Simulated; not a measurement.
```yaml
crystal:
  periodic: [false, false, false]
  atoms:
    - {symbol: B, position_ang: [-0.582237, 1.273247, -0.641977]}
    - {symbol: N, position_ang: [0.825945, -0.594229, 0.518087]}
    - {symbol: C, position_ang: [0.775945, -0.644229, 0.468087]}
    - {symbol: O, position_ang: [0.331219, -1.883697, 0.736975]}
    - {symbol: H, position_ang: [-0.565286, 1.387344, -1.835195]}
    - {symbol: H, position_ang: [-1.205321, 2.026739, 0.051633]}
    - {symbol: H, position_ang: [1.813556, -0.530503, 0.781371]}
    - {symbol: H, position_ang: [-0.588104, -1.942333, 0.445148]}
basis:
  gaussian: {orbitals: def2-mTZVPP, final_grid: {core_spheres: 5, valence_spheres: 4, degree: 11}}
hamiltonian: {xc: {name: B97}}
```

```sh
$ dft run in.yaml --threads 2 --pin off --events-out ev --progress --plain --max-ram 4352MiB
```

Output, abridged:

```
Functional definition: B97
895 factors; their error is unknown
mean field evaluation 1: about -983.8082 eV, gradient 1.5e2 eV
mean field evaluation 2: about -994.4895 eV, gradient 8.5e1 eV
mean field evaluation 4: about -1004.6804 eV, gradient 6.1e0 eV
mean field evaluation 8: about -1004.4579 eV, gradient 5.6e-1 eV
a density is far from that of the atoms, so the factors are made again for it
1022 factors; integrals over basis functions are off by at most 1.2e-3 eV
mean field evaluation 16: about -1004.4525 eV, gradient 3.7e0 eV
mean field -1004.45817822 eV, -36.9131572033 hartree, gradient 2.3e-5 eV, S^2 0.000000; 0 other end points of the search recorded, 0 dependent functions left out
reference -1004.45820141 eV, -36.9131580557 hartree; 15, 15 occupied and 91, 91 virtual orbitals, 1022 factors
Total energy: -1004.45820141 eV, -36.9131580557 hartree
```

(1) What is wrong with this run?

Answers

(1) One atom was put on top of another. The run converged. The result belongs to that input, not to the molecule as meant.
